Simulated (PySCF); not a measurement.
## Two-photon absorption: `InChI=1S/C4H8BF/c1-5(2)3-4-6/h3-4H,1-2H3/b4-3+`

Geometry:
```tsv
atom	x (Å)	y (Å)	z (Å)
C1	-1.145	-1.334	0.787
B2	-0.321	-0.181	0.102
C3	-1.024	1.085	-0.533
C4	1.230	-0.319	0.098
C5	2.029	0.598	-0.456
F6	3.350	0.502	-0.471
H7	-2.238	-1.233	0.716
H8	-0.852	-2.316	0.375
H9	-0.872	-1.383	1.857
H10	-0.734	1.998	0.017
H11	-0.705	1.250	-1.576
H12	-2.122	1.026	-0.521
H13	1.730	-1.183	0.552
H14	1.686	1.514	-0.949
```

Theory: PySCF 2.14.0, TDDFT CAM-B3LYP/def2-TZVPD excited states, vertical, gas phase. Geometry: PBE0-D3(BJ)/def2-SVP.

Question: Give the one- and two-photon strengths of the lowest singlets.

Answer: δ for parallel linear polarisation; σ at the peak of a Lorentzian of half width 0.1 eV, single beam; Ω is circular over linear.
```tsv
state	E (eV)	f	photon λ (nm)	δ (au)	σ (GM)	Ω	main
S1	5.99	0.017	414	8.5	0.11	0.76	HOMO−1→LUMO 0.89
S2	6.03	0.283	411	145	1.94	0.70	HOMO→LUMO 0.91
S3	6.22	0.001	399	0.87	0.01	0.92	HOMO−2→LUMO 0.96
S4	7.12	0.026	348	0.18	0.00	1.08	HOMO→LUMO+1 0.81, HOMO→LUMO+3 0.10
S5	7.67	0.001	324	20.8	0.45	1.50	HOMO→LUMO+2 0.68, HOMO→LUMO+4 0.19
S6	7.78	0.000	319	2.93	0.07	1.45	HOMO−3→LUMO 0.61, HOMO−5→LUMO 0.24
```

Among these, the strongest one-photon state is S2, the strongest two-photon state S2, with a dipole change of 2.6 D (relaxed, norm of the difference vector).

Run time: the PySCF run behind this (14 atoms in its input) took 80 s on one thread of Arm Neoverse V2. The host was shared with other jobs, which can slow a run.
